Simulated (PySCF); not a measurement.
# Trend along the halogens: MH cations

CCSD(T) with triple-zeta basis sets in PySCF, for the lowest determinant that a PBE0 search found; no spin–orbit coupling. De refers to high-spin ground-configuration atoms (the charge goes to the atom of lower measured ionisation energy or higher electron affinity, which is not always the lowest computed limit).

```csv
M,basis,"reference, frozen orbitals",charged atom,state (unpaired electrons),Re (Å),ωe (cm⁻¹),De (eV)
F,def2-TZVPPD,"UHF, 1",H+,doublet (π ↑),1.003,3104,3.67
Cl,def2-TZVPPD,"UHF, 5",Cl+,doublet (π ↑),1.313,2705,4.69
Br,cc-pVTZ/cc-pVTZ-PP,"UHF, 4",Br+,doublet (π ↑),1.443,2480,3.98
I,cc-pVTZ/cc-pVTZ-PP,"UHF, 4",I+,doublet (π ↑),1.632,2235,3.29
At,cc-pVTZ/cc-pVTZ-PP,"UHF, 4",At+,doublet (π ↑),1.716,2103,n/a
```

The shortest bond is that of HF⁺ (1.003 Å), the longest that of HAt⁺ (1.716 Å).

The rows differ in basis set, which adds steps of its own.

Down a group the atoms grow and get heavier, so bonds lengthen and wavenumbers fall; this series shows no clear exception.

Correlated steps freeze the inner cores (1 to 5 orbitals); shallow outer-core shells are correlated. Spin–orbit coupling is left out, which matters for elements this heavy, above all for dissociation energies. For an ion De counts to the pair picked by the measured ionisation energies or electron affinities, which need not be the lowest pair at this level. States were picked by a PBE0 search and need not be the measured ground states.
